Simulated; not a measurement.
Values are calculated unless marked as measured or tabulated.
Problem. Species: Cm I. Configuration: [Rn] 5f7 6d1 7s2 (the NIST ground configuration). Level of theory: scalar-relativistic Kohn-Sham, LDA (Slater exchange, Perdew-Wang correlation), spin-unpolarised, spherical densities, finite nucleus; Fermi nuclear charge, rms radius 5.8153 fm; hard spherical wall at 8 bohr (a radial shooting solver on a logarithmic mesh with Libxc functionals). Some entries of the table are withheld. Estimate them.

orbital  occ.  eigenvalue (hartree)  <r> (bohr)  <r^2> (bohr^2)
1s          2                   (1)     0.01281       0.0002320
2s          2             -898.6239     0.05374        0.003445
2p          6             -735.7622     0.05066        0.003150
3s          2             -230.0908      0.1388             (2)
3p          6             -185.3243      0.1439         0.02406
3d         10             -148.8314      0.1312         0.02010
4s          2             -60.13440      0.2991          0.1009
4p          6             -45.52707      0.3240          0.1191
4d         10             -31.66135      0.3353          0.1292
4f         14             -17.27820      0.3275          0.1250
5s          2             -13.70784      0.6130          0.4200
5p          6              -9.07288      0.6920          0.5375
5d         10              -4.42752      0.8043             (3)
6s          2                   (4)       1.344           2.019
6p          6              -0.93871       1.684           3.200
5f          7              -0.23370       1.233           1.885
7s          2              -0.15451       3.635           14.64
6d          1              -0.06069       2.992           10.44
7p          0               0.00087       4.454           21.46
7d          0               0.21711       4.759             (5)
6f          0               0.23756       5.035           26.84

Solution. 
(1) 1s eigenvalue (hartree): -4726.272
(2) 3s <r^2> (bohr^2): 0.02208
(3) 5d <r^2> (bohr^2): 0.7345
(4) 6s eigenvalue (hartree): -2.04046
(5) 7d <r^2> (bohr^2): 25.79

Time and hardware: the calculation behind this needed 0.2 s on one thread (processor not recorded).
